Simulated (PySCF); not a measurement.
Gas-phase reaction: 4 Cu + 2 NH2 = 4 CuH + N2

Method: PySCF energies (xtb for GFN2) plus ideal-gas RRHO corrections (1 bar). † marks an energy on the PBE0/def2-TZVP geometry and frequencies; other levels use their own. MP2 and CCSD(T) freeze the core. 6-31G* has spherical d functions here. Open shells (unrestricted): Cu (multiplicity 2), NH2 (multiplicity 2); the rest are closed-shell singlets. GFN2 has no spin-polarisation term. Cu: all electrons, no relativistic terms. MP2 isn't extrapolated to the basis-set limit. CCSD(T) isn't extrapolated to the basis-set limit. Warning, large T1 diagnostic: CuH (CCSD(T)/def2-TZVPP†).

```tsv
level	ΔH°(298 K), kJ
CCSD(T)/def2-TZVPP†	-514
GFN2-xTB	___
HF/6-31G*	-341
M06-2X/def2-TZVP†	___
MP2/def2-SVP†	___
MP2/def2-TZVPP†	-571
PBE0/def2-QZVP†	___
r2SCAN/def2-TZVP†	-509
ωB97M-V/def2-TZVP†	-548
ωB97X-V/def2-TZVP†	-513
```

Complete the blanks.


- GFN2-xTB, ΔH°(298 K), kJ: -1956
- M06-2X/def2-TZVP†, ΔH°(298 K), kJ: -389
- MP2/def2-SVP†, ΔH°(298 K), kJ: -543
- PBE0/def2-QZVP†, ΔH°(298 K), kJ: -452
